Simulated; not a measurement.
All-electron atom: Ta2+ in [Xe] 4f14 5d3 (the NIST ground configuration). All-electron calculation, scalar-relativistic Kohn-Sham, LDA (Slater exchange, Perdew-Wang correlation), spin-polarised, spherical densities, point nucleus; open shells are filled with parallel spins first (spin-orbit coupling, left out, can overturn this in heavy ions). Program: a radial shooting solver on a logarithmic mesh with Libxc functionals.

Radial electron density D(r) = 4 pi r^2 rho(r):

```
   r/bohr * D(r) (the largest magnitude, 133, reaches the edge; | marks zero)
 0.001253 |   *
 0.001459 |    *
 0.001698 |      *
 0.001977 |       *
 0.002302 |         *
  0.00268 |           *
 0.003119 |              *
 0.003632 |                 *
 0.004194 |                    *
 0.004883 |                        *
 0.005684 |                           *
 0.006617 |                               *
 0.007703 |                                  *
 0.008968 |                                     *
  0.01044 |                                       *
  0.01215 |                                        *
  0.01404 |                                        *
  0.01634 |                                       *
  0.01902 |                                     *
  0.02215 |                                    *
  0.02578 |                                    *
  0.03001 |                                     *
  0.03494 |                                         *
  0.04068 |                                              *
  0.04698 |                                                   *
  0.05469 |                                                      *
  0.06367 |                                                     *
  0.07412 |                                                 *
  0.08629 |                                            *
   0.1005 |                                         *
   0.1169 |                                           *
   0.1361 |                                               *
   0.1572 |                                                 *
    0.183 |                                               *
   0.2131 |                                       *
   0.2481 |                             *
   0.2888 |                         *
   0.3362 |                         *
   0.3914 |                             *
   0.4556 |                             *
   0.5262 |                         *
   0.6126 |                  *
   0.7131 |            *
   0.8302 |         *
   0.9665 |      *
    1.125 |     *
     1.31 |    *
    1.525 |  *
    1.761 | *
     2.05 |*
    2.387 |*
    2.779 *
    3.235 *
    3.766 *
    4.384 *
    5.103 *
    5.894 *
    6.861 *
```

D(r) has 4 maxima, at r = 0.0127, 0.0574, 0.160, 0.427 bohr, and minima at 0.0244, 0.104, 0.303 bohr, inside which lie 1.91, 11.06, 29.91 electrons.

Time and hardware: the calculation behind this took 0.33 s of wall time on one thread of Arm Neoverse V2. The host was shared with other jobs, which can slow a run.
